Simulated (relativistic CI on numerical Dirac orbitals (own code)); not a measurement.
# Rg¹⁰⁷⁺: computed level list

Calculated at this level of theory: Dirac-Coulomb-Breit CI, separate exchange-only KLI orbitals for each configuration, QED by a radiative potential, unscaled Slater integrals (own radial code, finite nucleus).

Configurations in the expansion (outside the closed core 1s2): 2s2, 2s 2p, 2p2, 2p 3s, 2p 3p, 2s 3s, 2s 3p, 2s 3d, 2s 4s, 2s 4p, 2s 4d, 2s 4f, 2s 5s, 2s 5p, 3s2, 2s 5d, 2s 5f, 2s 5g, 3s 3p, 3p2. Levels of other configurations are missing.

| No. | Configuration | Term | J | E (10³ cm⁻¹) | % | Next component (%) | Lifetime (s) |
| --- | --- | --- | --- | --- | --- | --- | --- |
| 1 | 2s2 | 1S | 0 | 0 | 98 | 1 2p2 3P |  |
| 2 | 2s 2p | 3P° | 0 | 2406 | 100 |  |  |
| 3 | 2s 2p | 3P° | 1 | 2717 | 68 | 32 1P° | 1.45e-10 |
| 4 | 2p2 | 3P | 0 | 6962 | 66 | 32 1S | 7.13e-12 |
| 5 | 2s 2p | 3P° | 2 | 90928 | 100 |  | 1.88e-13 |
| 6 | 2s 2p | 1P° | 1 | 92277 | 68 | 32 3P° | 8.83e-16 |
| 7 | 2p2 | 3P | 1 | 94628 | 100 |  | 1.17e-15 |
| 8 | 2p2 | 1D | 2 | 94698 | 66 | 34 3P | 1.21e-15 |
| 9 | 2p2 | 3P | 2 | 183629 | 66 | 34 1D | 5.94e-16 |
| 10 | 2p2 | 1S | 0 | 184626 | 67 | 33 3P | 5.69e-16 |
| 11 | 2s 3s | 3S | 1 | 248775 | 100 |  | 3.51e-16 |
| 12 | 2s 3s | 1S | 0 | 249431 | 99 | 1 2p 3p 3P | 4.20e-16 |
| 13 | 2s 3p | 3P° | 1 | 249815 | 65 | 33 1P° | 2.64e-16 |
| 14 | 2s 3p | 3P° | 0 | 249906 | 100 |  | 2.53e-14 |
| 15 | 2p 3s | 3P° | 0 | 251666 | 100 |  | 4.46e-16 |
| 16 | 2p 3s | 3P° | 1 | 251689 | 66 | 33 1P° | 3.82e-16 |
| 17 | 2p 3p | 3D | 1 | 252077 | 74 | 22 1P | 1.72e-16 |
| 18 | 2p 3p | 3P | 0 | 253193 | 66 | 33 1S | 1.65e-16 |
| 19 | 2s 3p | 3P° | 2 | 276185 | 100 |  | 5.39e-15 |
| 20 | 2s 3p | 1P° | 1 | 276307 | 67 | 33 3P° | 4.57e-16 |
| 21 | 2s 3d | 3D | 1 | 276577 | 100 |  | 9.10e-17 |
| 22 | 2s 3d | 3D | 2 | 276580 | 62 | 38 1D | 8.62e-17 |
| 23 | 2p 3p | 3D | 2 | 278829 | 50 | 33 1D | 7.41e-16 |
| 24 | 2p 3p | 3P | 1 | 278859 | 50 | 30 3S | 6.25e-16 |
| 25 | 2s 3d | 3D | 3 | 282058 | 100 |  | 1.15e-16 |
| 26 | 2s 3d | 1D | 2 | 282264 | 62 | 38 3D | 1.12e-16 |
| 27 | 2s 4s | 3S | 1 | 331304 | 100 |  | 5.60e-16 |
| 28 | 2s 4s | 1S | 0 | 331537 | 100 |  | 5.95e-16 |
| 29 | 2s 4p | 3P° | 1 | 331697 | 67 | 33 1P° | 4.14e-16 |
| 30 | 2s 4p | 3P° | 0 | 331724 | 100 |  | 1.08e-15 |
| 31 | 2p 3s | 3P° | 2 | 341068 | 100 |  | 3.98e-16 |
| 32 | 2p 3s | 1P° | 1 | 341180 | 65 | 32 3P° | 2.52e-16 |
| 33 | 2p 3p | 3D | 2 | 341888 | 49 | 33 1D | 1.49e-16 |
| 34 | 2p 3p | 3P | 1 | 341919 | 50 | 29 3S | 1.51e-16 |
| 35 | 2s 4p | 3P° | 2 | 342563 | 100 |  | 3.97e-15 |
| 36 | 2s 4p | 1P° | 1 | 342637 | 65 | 32 3P° | 6.90e-16 |
| 37 | 2s 4d | 3D | 1 | 342713 | 100 |  | 2.06e-16 |
| 38 | 2s 4d | 3D | 2 | 342722 | 61 | 38 1D | 2.09e-16 |
| 39 | 2s 4d | 3D | 3 | 345062 | 100 |  | 2.60e-16 |
| 40 | 2s 4d | 1D | 2 | 345140 | 62 | 38 3D | 2.52e-16 |
| 41 | 2s 4f | 3F° | 3 | 345141 | 57 | 43 1F° | 4.71e-16 |
| 42 | 2s 4f | 3F° | 2 | 345159 | 100 |  | 4.71e-16 |
| 43 | 2s 4f | 3F° | 4 | 346232 | 100 |  | 5.09e-16 |
| 44 | 2s 4f | 1F° | 3 | 346253 | 57 | 43 3F° | 5.11e-16 |
| 45 | 2s 5s | 3S | 1 | 367659 | 99 | 1 2p 3p 1P | 8.29e-16 |
| 46 | 2s 5s | 1S | 0 | 367753 | 99 | 1 2p 3p 1S | 1.05e-15 |
| 47 | 2s 5p | 3P° | 1 | 367850 | 67 | 33 1P° | 7.08e-16 |
| 48 | 2s 5p | 3P° | 0 | 367864 | 100 |  | 1.41e-15 |
| 49 | 2p 3p | 3D | 3 | 368077 | 100 |  | 3.99e-16 |
| 50 | 2p 3p | 1P | 1 | 368107 | 55 | 37 3S | 4.26e-16 |
| 51 | 2p 3p | 3P | 2 | 368544 | 66 | 34 1D | 3.90e-16 |
| 52 | 2p 3p | 1S | 0 | 368998 | 66 | 33 3P | 3.76e-16 |
| 53 | 2s 5p | 3P° | 2 | 373297 | 100 |  | 4.74e-15 |
| 54 | 2s 5p | 1P° | 1 | 373315 | 67 | 33 3P° | 1.16e-15 |
| 55 | 2s 5d | 3D | 1 | 373371 | 100 |  | 3.87e-16 |
| 56 | 2s 5d | 3D | 2 | 373374 | 62 | 38 1D | 3.85e-16 |
| 57 | 2s 5d | 3D | 3 | 374577 | 100 |  | 4.97e-16 |
| 58 | 2s 5d | 1D | 2 | 374615 | 62 | 38 3D | 4.89e-16 |
| 59 | 2s 5f | 3F° | 3 | 374617 | 58 | 42 1F° | 8.87e-16 |
| 60 | 2s 5f | 3F° | 2 | 374625 | 100 |  | 8.85e-16 |
| 61 | 2s 5f | 3F° | 4 | 375178 | 100 |  | 9.64e-16 |
| 62 | 2s 5g | 3G | 4 | 375184 | 55 | 45 1G | 1.62e-15 |
| 63 | 2s 5g | 3G | 3 | 375190 | 100 |  | 1.62e-15 |
| 64 | 2s 5f | 1F° | 3 | 375191 | 58 | 42 3F° | 9.66e-16 |
| 65 | 2s 5g | 3G | 5 | 375512 | 100 |  | 1.68e-15 |
| 66 | 2s 5g | 1G | 4 | 375517 | 55 | 45 3G | 1.68e-15 |

Energies count from the lowest computed level; ° marks odd parity; lifetimes are radiative, by E1, M1, E2, M2 decay to levels of this space only; some are left blank where a channel outside the calculation adds to the decay or the decay crosses a small, uncertain gap.

The mean weight of the leading LS term, summed over parents, in these 66 levels is 80 %, and that of the leading jj configuration (from the same eigenvectors) 100 %, so jj coupling describes them better and the LS labels are nominal.

At this charge energies of transitions that change n are usually good to better than 1 %, and those within a shell (Δn = 0) to a few per cent.

LS names give the leading component of a level, which can be under half, so a name can repeat, a term be missing and a line seem to break the LS rules.

Timing: the run behind this took 1.2 s of wall time on one thread (processor not recorded).
